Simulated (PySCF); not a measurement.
C₄H₄F₂O₂, SMILES C=C1OC(C(F)F)O1.

Geometry optimised at B3LYP-D3(BJ)/def2-SVP. The structure was generated by enumeration, and PubChem lists no compound with its InChIKey, so it may never have been made. Other conformers were not sampled.

Calculation: PBE/def2-TZVP (PySCF).

Symmetry labels are those of the subgroup Cs that the program uses (full group Cs).

Problem. List the valence orbital energies around the gap with their symmetry. (Estimate from the structure and the level; the computed values follow.)

Solution. 
| orbital | symmetry | energy (eV) |
|---|---|---|
| HOMO−7 | A' | -10.46 |
| HOMO−6 | A" | -10.28 |
| HOMO−5 | A" | -10.01 |
| HOMO−4 | A' | -9.97 |
| HOMO−3 | A" | -8.95 |
| HOMO−2 | A' | -8.56 |
| HOMO−1 | A" | -8.41 |
| HOMO | A' | -5.64 |
| LUMO | A" | -0.62 |
| LUMO+1 | A' | -0.14 |
| LUMO+2 | A' | 0.64 |
| LUMO+3 | A' | 1.10 |
